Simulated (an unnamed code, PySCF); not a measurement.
Species: HBr$_{2}$, charge -1, multiplicity 1. SMILES: Br.[Br-]
Structure (B3LYP-D3(BJ)/def2-TZVP (unnamed code) minimum search):
```xyz
3

Br     0.0000     0.0000    -1.7252
H      0.0000     0.0000     0.0000
Br     0.0000     0.0000     1.7252
```
Charge -1, spin multiplicity 1.

Property: vertical triplet-singlet gap, E(triplet) - E(singlet), in eV. Set-up: each state is the SCF solution reached for its charge and spin; 6-31G* and kin with 6d, 5d where marked; non-relativistic; no spin-orbit coupling; no dispersion term unless named; LANL2DZ with its own core potentials from Na on; valence correlation only (noble-gas shells and the d and f shells of earlier blocks); open shells spin-unrestricted. Ab initio and DFT rows: single points at B3LYP-D3(BJ) geometries (unnamed code). Sets without +, aug- or the D of def2-TZVPD hold no diffuse functions, which anions need. Levels can end on unlike triplets.

```json
[
 {"level": "HF/6-31G*", "program": "unnamed code", "vertical triplet-singlet gap, E(triplet) - E(singlet) (eV)": "6.21"},
 {"level": "HF/6-31G* with LANL2DZ past Ar", "program": "unnamed code", "vertical triplet-singlet gap, E(triplet) - E(singlet) (eV)": "6.34"},
 {"level": "PBE/6-31G*", "program": "unnamed code", "vertical triplet-singlet gap, E(triplet) - E(singlet) (eV)": "6.19"},
 {"level": "B3LYP/STO-3G", "program": "unnamed code", "vertical triplet-singlet gap, E(triplet) - E(singlet) (eV)": "8.96"},
 {"level": "B3LYP/6-31G*", "program": "unnamed code", "vertical triplet-singlet gap, E(triplet) - E(singlet) (eV)": "6.23"},
 {"level": "B3LYP/6-31G* with LANL2DZ past Ar", "program": "unnamed code", "vertical triplet-singlet gap, E(triplet) - E(singlet) (eV)": "6.39"},
 {"level": "M06-2X/6-31G* with LANL2DZ past Ar (5d)", "program": "PySCF", "vertical triplet-singlet gap, E(triplet) - E(singlet) (eV)": "6.66"},
 {"level": "MP2/6-31G*", "program": "unnamed code", "vertical triplet-singlet gap, E(triplet) - E(singlet) (eV)": "6.71"},
 {"level": "MP2/6-31G* with LANL2DZ past Ar", "program": "unnamed code", "vertical triplet-singlet gap, E(triplet) - E(singlet) (eV)": "6.60"},
 {"level": "B3LYP/def2-TZVPD", "program": "unnamed code", "vertical triplet-singlet gap, E(triplet) - E(singlet) (eV)": "5.45"},
 {"level": "PBE0/def2-TZVPD", "program": "unnamed code", "vertical triplet-singlet gap, E(triplet) - E(singlet) (eV)": "5.54"}
]
```

No value to compare with is used here. The 9 habitual levels span 6.19 (PBE/6-31G*) to 8.96 eV (B3LYP/STO-3G); PBE0/def2-TZVPD gives 5.54.

The levels are drawn from those run, B3LYP/6-31G* more often than the rest, none by its result; runs whose electronic state is in doubt are left out.
